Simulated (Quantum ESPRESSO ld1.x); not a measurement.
The numbers below are computed, except where a source is named.
All-electron atom: Cf II in [Rn] 5f9 7s2 (not the ground configuration). Level of theory: scalar-relativistic Kohn-Sham, LDA (Slater exchange, Perdew-Wang correlation), spin-polarised, spherical densities, point nucleus; open shells are filled with parallel spins first (ld1.x of Quantum ESPRESSO 7.5).

Normalised radial functions P(r) = r R(r), r in bohr:

r	6p down	5f down
0.0009635	0.0027	0.0000
0.001316	0.0044	0.0000
0.001813	0.0072	0.0000
0.002476	0.0116	0.0000
0.00341	0.0189	0.0000
0.004659	0.0301	0.0000
0.006416	0.0474	0.0000
0.008765	0.0717	0.0001
0.01207	0.1046	0.0004
0.01649	0.1408	0.0012
0.02271	0.1701	0.0035
0.03102	0.1678	0.0098
0.04273	0.1027	0.0266
0.05837	-0.0334	0.0646
0.08038	-0.1922	0.1439
0.1098	-0.2275	0.2734
0.1512	-0.0238	0.4352
0.2066	0.2713	0.5246
0.2845	0.2705	0.3930
0.3887	-0.1548	-0.0206
0.5353	-0.4864	-0.5813
0.7313	-0.1564	-0.9513
1.007	0.5588	-0.9673
1.376	0.9220	-0.7315
1.895	0.7499	-0.4356
2.588	0.3770	-0.2135
3.565	0.1124	-0.0810
4.87	0.0189	-0.0228
6.706	0.0013	-0.0038
9.162	0.0000	-0.0003

6p down: eigenvalue -34.182 eV, 4 radial nodes at r = 0.0547, 0.155, 0.353, 0.786 bohr, <r> = 1.63 bohr, 90 % of the charge inside 2.36 bohr. 5f down: eigenvalue -14.836 eV, 1 radial node at r = 0.384 bohr, <r> = 1.16 bohr, 90 % of the charge inside 1.86 bohr.

The calculation behind this needed 1.1 s of wall time on one thread (processor not recorded).
